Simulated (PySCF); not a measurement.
Gas-phase equilibrium of 1 mol NH3, 0.18 mol H2 at 1200 K and 0.133 bar, among 8 species (NH, N2, H, H2, N2H2, N, NH3, NH2). Only gases are allowed; each row takes one source of thermochemistry for all species, and Cantera finds the minimum.

Method: PySCF energies plus ideal-gas RRHO corrections (1 bar). The comparison is the NASA 1993 polynomial table, which mixes measured and estimated data. † marks an energy on the PBE0/def2-TZVP geometry and frequencies; other levels use their own. CCSD(T) freezes the core. 6-31G* has spherical d functions here. Open shells (unrestricted) among the columns below: H (multiplicity 2), N (multiplicity 4); the rest are closed-shell singlets. CCSD(T) isn't extrapolated to the basis-set limit. The harmonic model lacks anharmonicity and excited electronic states, which grow with temperature; levels with a mode under 35 cm⁻¹ are left out.

Molecules larger than those listed are left out. Table species left out: N2H4.

With table thermochemistry: H2 0.77, N2 0.23, H 4.7e-7, NH3 8.3e-6, N <1e-12.

### Question
How far does the composition move with the other sources (CCSD(T)/def2-TZVPP†, HF/6-31G*, PBE/def2-TZVP†, PBE0/def2-QZVP†, PBE0/def2-SVP†, PBE0/def2-TZVP)?

### Answer
| thermochemistry | x H2 | x N2 | x H | x NH3 | x N |
|---|---|---|---|---|---|
| table | 0.77 | 0.23 | 4.7e-7 | 8.3e-6 | <1e-12 |
| CCSD(T)/def2-TZVPP† | 0.77 | 0.23 | 6.3e-7 | 4.3e-6 | <1e-12 |
| HF/6-31G* | 0.77 | 0.23 | 0.00018 | 4.4e-7 | 5.4e-7 |
| PBE/def2-TZVP† | 0.77 | 0.23 | 1.4e-6 | 1.3e-5 | <1e-12 |
| PBE0/def2-QZVP† | 0.77 | 0.23 | 1.4e-6 | 9.8e-5 | <1e-12 |
| PBE0/def2-SVP† | 0.77 | 0.23 | 2.3e-6 | 4.1e-5 | <1e-12 |
| PBE0/def2-TZVP | 0.77 | 0.23 | 1.5e-6 | 4.1e-5 | <1e-12 |
The most sensitive of these is N: it spans a factor of 10^5.7 over these rows; at this temperature one factor of ten is RT ln 10 = 23 kJ/mol.
